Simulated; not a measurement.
Relaxations of different proposals for one formula. ClH5OSi2, drawn as O[Si@@H]([SiH3])Cl. Multiplicity 1 throughout.

Each start was first relaxed at a cheaper level, as named. Atoms are numbered as in the pre-relaxed start A:

```xyz
9

O      0.8772     1.6304    -0.5489
Si    -0.1596     0.7641     0.3799
Si    -0.1657    -1.4258    -0.4369
Cl     0.4700     0.7476     2.3499
H      0.9983     2.5609    -0.3494
H     -1.5005     1.4043     0.4192
H     -1.0921    -2.2417     0.3915
H     -0.6318    -1.4450    -1.8490
H      1.2041    -1.9946    -0.3560
```
Charge 0, spin multiplicity 1.

Level of theory: frozen-core MP2/def2-TZVP, restricted.

|  | start | first stationary point | final structure | point group; torsions H5-O1-Si2-Cl4, Cl4-Si2-Si3-H7 (°) | ΔE (kcal/mol) |
|---|---|---|---|---|---|
| A | torsions set: H5-O1-Si2-Cl4 = -60 deg, Cl4-Si2-Si3-H7 = 60 deg; pre-relaxed with PBE0/def2-TZVP | minimum | same bonds | C1; -61, 60 | 0.0 |
| B | torsions set: H5-O1-Si2-Cl4 = 60 deg, Cl4-Si2-Si3-H7 = -60 deg; pre-relaxed with PBE0/def2-TZVP | minimum | same bonds | C1; 62, -64 | 0.3 |
| C | force-field geometry of the drawing; pre-relaxed with PBE0/def2-TZVP | minimum | same bonds | C1; -61, -60 | 0.0 |
| D | torsions set: H5-O1-Si2-Cl4 = 120 deg, Cl4-Si2-Si3-H7 = 60 deg; pre-relaxed with PBE0/def2-TZVP | minimum | same bonds | C1; 61, 56 | 0.3 |

ΔE is the electronic energy of the final structure above the lowest one found. Bonds are judged by distance (1.2 times the sum of covalent radii, 1.32 for bridging hydrogen, 1.5 where pieces are held stiffly; atoms across a flat four-ring of two O, N, S or halogen bridges, and doubly bridged s-block atoms, are not joined). An optimiser finds the nearest stationary point, so a lower structure may exist.
